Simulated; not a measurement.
Values are calculated unless marked as measured or tabulated.
All-electron atom: Fm LXXXIII in [Ar].

Code: a radial shooting solver on a logarithmic mesh with Libxc functionals. Model: Dirac Kohn-Sham, PBE, spin-unpolarised, spherical densities, finite nucleus; Fermi nuclear charge, rms radius 5.89 fm (estimated from 0.836 A^(1/3) + 0.57 fm).

Energy parts (eV):
part                       energy
total                  -710560.95
kinetic                 971070.92
electron-nucleus      -1735448.29
Hartree                  61347.10
exchange-correlation     -7530.68

Orbitals (lengths in bohr, moments of r in powers of bohr; <r^-3> diverges for s and p1/2):
| orbital | occ. | eigenvalue (eV) | <r^-3> |
|---|---|---|---|
| 1s1/2 | 2 | -149796.6 | - |
| 2s1/2 | 2 | -34877.10 | - |
| 2p1/2 | 2 | -34090.53 | - |
| 2p3/2 | 4 | -28158.74 | 48980 |
| 3s1/2 | 2 | -13680.30 | - |
| 3p1/2 | 2 | -13378.30 | - |
| 3p3/2 | 4 | -11786.30 | 14640 |

The highest occupied level is 3p3/2 at -11786.3 eV. The electron density at the nucleus is 1.208e+07 e/bohr^3.

The calculation behind this took 0.06 s of wall time on one thread (processor not recorded).
